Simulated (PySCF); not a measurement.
# Excited states of Po⁶⁺ (polonium, charge +6)

Ground state [Xe] 4f14 5d10, ¹S. Calculation: PySCF 2.14, in def2-TZVP with the def2 core potential (60 electrons) (6s5p3d2f, 50 functions); a scalar-relativistic core potential. Vertical excitation energies in eV without spin-orbit coupling; excited terms of each kind are numbered among those the solver found. Frozen: 5s2 5p6.

```tsv
term	leading excitation	EOM-EE-CCSD
1 3D	5d → s	25.730
1 1D	5d → s	26.788
1 3P°	5d → p	41.750
1 3F°	5d → p	42.398
1 1F°	5d → p	42.930
1 1D°	5d → p	43.605
1 3D°	5d → p	43.662
1 1P°	5d → p	43.676
1 3G	5d → d	61.885
1 1G	5d → d	62.167
2 3D	5d → d	62.226
```

The spin-orbit splitting of the hole, absent here, rivals or exceeds the spacing of these terms, so the LS terms are model states.

The solver can miss terms.
